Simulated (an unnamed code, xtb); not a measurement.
**Two structures of H3PSi3**

Structure X is a singlet given by its coordinates and structure Y is a singlet given by its coordinates. Both are isolated molecules in the gas phase, relaxed with B3LYP-D3(BJ)/def2-SVP.

X (Å):

```json
{"atom": "P", "x (Å)": "-3.8129", "y (Å)": "-1.4694", "z (Å)": "-0.0710"}
{"atom": "Si", "x (Å)": "-0.4422", "y (Å)": "0.0145", "z (Å)": "0.9842"}
{"atom": "Si", "x (Å)": "-2.7864", "y (Å)": "0.0456", "z (Å)": "1.0494"}
{"atom": "Si", "x (Å)": "-5.0667", "y (Å)": "0.0153", "z (Å)": "1.0675"}
{"atom": "H", "x (Å)": "0.1485", "y (Å)": "1.1161", "z (Å)": "1.7955"}
{"atom": "H", "x (Å)": "-0.0262", "y (Å)": "0.1627", "z (Å)": "-0.4396"}
{"atom": "H", "x (Å)": "0.0078", "y (Å)": "-1.3008", "z (Å)": "1.5226"}
```

Close contacts (Å): P1–Si3 2.15, P1–Si4 2.25, Si2–Si3 2.35, Si3–Si4 2.28, Si2–H5 1.49, Si2–H6 1.49, Si2–H7 1.49.

Y (Å):

```xyz
7

P    -3.1867    1.0852   -0.5641
Si   -1.8865   -1.1419    1.6876
Si   -2.5659    1.2037    1.5233
Si   -1.7013   -0.5175   -0.4961
H    -3.1166   -1.9371    1.9524
H    -0.7573   -1.6364    2.5300
H    -0.3521   -0.2822   -1.1181
```

Close contacts (Å): P1–Si3 2.18, P1–Si4 2.19, Si2–Si3 2.45, Si2–Si4 2.28, Si2–H5 1.49, Si2–H6 1.49, Si4–H7 1.50.

Task: Estimate E(Y) − E(X) at the level CCSD(T)/def2-SVP + ΔMP2/def2-TZVPP.

Result: Calculated at CCSD(T)/def2-SVP + ΔMP2/def2-TZVPP: E(Y) − E(X) = −4.2 kcal/mol, so structure Y lies lower.

The same difference at several levels:

| level | geometry | E(Y) − E(X) (kcal/mol) | departure from the last row (kcal/mol) | job, with rough time for the two |
| --- | --- | --- | --- | --- |
| B3LYP-D3(BJ)/def2-SVP | B3LYP-D3(BJ)/def2-SVP | −3.0 | +1.2 | optimisation, 82 s |
| HF/def2-SVP | B3LYP-D3(BJ)/def2-SVP | +6.4 | +10.6 | part of the CCSD(T) run |
| MP2/def2-SVP | B3LYP-D3(BJ)/def2-SVP | −2.5 | +1.8 | part of the CCSD(T) run |
| CCSD(T)/def2-SVP | B3LYP-D3(BJ)/def2-SVP | −1.9 | +2.3 | single point |
| CCSD(T)/def2-SVP + ΔMP2/def2-TZVPP | B3LYP-D3(BJ)/def2-SVP | −4.2 |  | single point, 22 s |

HF/def2-SVP puts the two in the other order. The largest departure from CCSD(T)/def2-SVP + ΔMP2/def2-TZVPP is that of HF/def2-SVP, 10.6 kcal/mol. Levels run at GFN2-xTB geometries aren't shown. The last row adds to CCSD(T) the change of the MP2 difference between the two basis sets, here −2.3 kcal/mol.

With harmonic frequencies from B3LYP-D3(BJ)/def2-SVP (ideal gas, rigid rotor, one conformer each, 298.15 K, 1 atm): on the last row, ΔE + ΔZPE = −4.5, ΔH = −4.9, ΔG = −2.9 kcal/mol.

The T1 diagnostic of structure Y is large, so the coupled-cluster value is less sure. The correlated steps freeze 20 core orbitals. Mirror images aren't counted in ΔG. Run with the unnamed code; the last row on 1 thread of Arm Neoverse V2 on a shared host.
